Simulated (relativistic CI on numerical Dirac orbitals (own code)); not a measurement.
## At LI: sensitivity of the levels to the model

Base calculation: Dirac-Coulomb-Breit CI, orbitals from a KLI potential per configuration, model QED, unscaled Slater integrals.

Configurations in the expansion (outside the closed core [Ar] 3d10): 4s2.4p5, 4s.4p6, 4s2.4p4.4d, 4s2.4p4.4f, 4s.4p5.4d, 4s.4p5.4f, 4p6.4d, 4s2.4p3.4d.4f, 4s.4p4.4d2, 4p6.4f, 4s.4p4.4f2, 4p5.4d2, 4p4.4d3, 4p4.4d2.4f. Double excitations out of closed p, d and f shells are left out; levels of such configurations are missing from the list, as are those of other unlisted configurations, and high levels can miss mixing partners.

Variants: (1) non-relativistic limit. Shifts of the energy above 4s2.4p5 2P°_3/2, in eV, for the lowest level and the first level of each name with at least 55 % of one term (blank where a level changes its place among those of its configuration and J or its character, or is not in the variant):

| Level | Base | Δ(1) |
| --- | --- | --- |
| 4s2.4p5 2P°_3/2 | 0.000 | 0.000 |
| 4s2.4p5 2P°_1/2 | 196.948 | -196.948 |
| 4s2.4p4.4d 2D_3/2 | 204.313 |  |
| 4s2.4p4.4d 4F_9/2 | 230.686 | -54.727 |
| 4s2.4p4.4d 2P_1/2 | 234.153 | -57.879 |
| 4s.4p6 2S_1/2 | 331.704 | -226.260 |
| 4s2.4p4.4d 4D_1/2 | 377.285 |  |
| 4s2.4p4.4d 2G_7/2 | 389.671 |  |
| 4s2.4p4.4d 2G_9/2 | 430.263 | -246.851 |
| 4s2.4p4.4f 4D°_1/2 | 467.806 | -48.197 |
| 4s2.4p4.4f 4G°_11/2 | 479.997 | -65.394 |
| 4s2.4p4.4f 2F°_7/2 | 487.668 |  |
| 4s.4p5.4d 4P°_1/2 | 518.657 | -231.670 |
| 4s.4p5.4d 4P°_3/2 | 525.686 | -238.700 |
| 4s.4p5.4d 2P°_1/2 | 548.854 |  |
| 4s.4p5.4d 2F°_5/2 | 550.032 |  |
| 4s.4p5.4d 4F°_9/2 | 562.764 | -272.987 |
| 4s.4p5.4d 4D°_7/2 | 574.006 | -274.451 |
| 4s.4p5.4d 2F°_7/2 | 589.274 | -281.160 |

At this charge energies of transitions that change n are usually good to better than 1 %, and those within a shell (Δn = 0) to a few per cent.

Ionisation energy from the two ground configurations alone: base 2905.3 eV. The NIST ASD value (theoretical) is 2905 eV.

LS names give the leading component of a level, which can be under half, so a name can repeat, a term be missing and a line seem to break the LS rules.

Cost: of two timed runs behind this, the shorter needed 1.7 s of wall time and the longer 2.3 s, on one thread of Intel Xeon Platinum 8259CL (Skylake/Cascade Lake). The hosts were shared, so the times are rough.
